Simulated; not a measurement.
Md23+, 78 electrons, occupied as [Xe] 4f14 5d10. Calculated with a radial shooting solver on a logarithmic mesh with Libxc functionals: Dirac Kohn-Sham, relativistic LDA (MacDonald-Vosko exchange, VWN5 correlation), spin-unpolarised, spherical densities, finite nucleus; Fermi nuclear charge, rms radius 5.89 fm (estimated from 0.836 A^(1/3) + 0.57 fm).

Normalised radial functions P(r) = r R(r) (large component), r in bohr:

r            5p3/2    5d5/2    6s1/2
0.0005693   0.0017   0.0000   0.0913
0.0006575   0.0022   0.0000   0.0997
0.0007532   0.0028   0.0000   0.1081
0.000863    0.0036   0.0000   0.1170
0.0009966   0.0047   0.0000   0.1268
0.001142    0.0060   0.0000   0.1365
0.001308    0.0077   0.0001   0.1464
0.001511    0.0099   0.0001   0.1570
0.001731    0.0126   0.0001   0.1669
0.001983    0.0161   0.0002   0.1766
0.00229     0.0207   0.0003   0.1862
0.002624    0.0262   0.0004   0.1944
0.003006    0.0330   0.0006   0.2011
0.003472    0.0421   0.0009   0.2061
0.003977    0.0528   0.0013   0.2082
0.004557    0.0660   0.0020   0.2069
0.005263    0.0831   0.0029   0.2010
0.006029    0.1027   0.0042   0.1903
0.006908    0.1262   0.0061   0.1735
0.007978    0.1558   0.0089   0.1483
0.00914     0.1884   0.0128   0.1167
0.01047     0.2255   0.0182   0.0773
0.01209     0.2694   0.0262   0.0270
0.01385     0.3142   0.0368  -0.0276
0.01587     0.3604   0.0511  -0.0873
0.01833     0.4077   0.0717  -0.1524
0.021       0.4466   0.0976  -0.2111
0.02406     0.4744   0.1311  -0.2609
0.02779     0.4841   0.1764  -0.2958
0.03184     0.4668   0.2293  -0.3039
0.03648     0.4160   0.2921  -0.2803
0.04212     0.3191   0.3679  -0.2154
0.04826     0.1844   0.4443  -0.1160
0.05529     0.0118   0.5189   0.0140
0.06386    -0.1976   0.5844   0.1679
0.07316    -0.3960   0.6192   0.3036
0.08382    -0.5609   0.6115   0.3988
0.0968     -0.6555   0.5393   0.4212
0.1109     -0.6309   0.3989   0.3455
0.1271     -0.4736   0.1869   0.1733
0.1467     -0.1693  -0.0993  -0.0844
0.1681      0.2029  -0.3928  -0.3398
0.1926      0.5765  -0.6564  -0.5286
0.2224      0.8614  -0.8348  -0.5736
0.2548      0.9278  -0.8499  -0.4263
0.292       0.7437  -0.6826  -0.1117
0.3372      0.2924  -0.3141   0.3109
0.3863     -0.2851   0.1608   0.6565
0.4426     -0.8706   0.6690   0.8111
0.5111     -1.3411   1.1278   0.6726
0.5856     -1.5420   1.3936   0.2661
0.6709     -1.4864   1.4513  -0.2961
0.7748     -1.2137   1.3006  -0.8681
0.8877     -0.8638   1.0239  -1.2137
1.017      -0.5296   0.7045  -1.2825
1.175      -0.2648   0.4049  -1.0845
1.346      -0.1145   0.2035  -0.7621
1.542      -0.0406   0.0855  -0.4430
1.78       -0.0106   0.0274  -0.2002
2.04       -0.0023   0.0074  -0.0754
2.337      -0.0004   0.0015  -0.0222
2.699      0.0000   0.0002  -0.0045
3.092      0.0000   0.0000  -0.0007

5p3/2: eigenvalue -783.69 eV, 3 radial nodes at r = 0.0558, 0.156, 0.362 bohr, <r> = 0.625 bohr, 90 % of the charge inside 0.880 bohr. 5d5/2: eigenvalue -642.04 eV, 2 radial nodes at r = 0.140, 0.370 bohr, <r> = 0.677 bohr, 90 % of the charge inside 0.963 bohr. 6s1/2 (empty): eigenvalue -502.48 eV, 5 radial nodes at r = 0.0130, 0.0545, 0.140, 0.304, 0.626 bohr, <r> = 0.977 bohr, 90 % of the charge inside 1.35 bohr.

The calculation behind this took 0.15 s of wall time on one thread (processor not recorded).
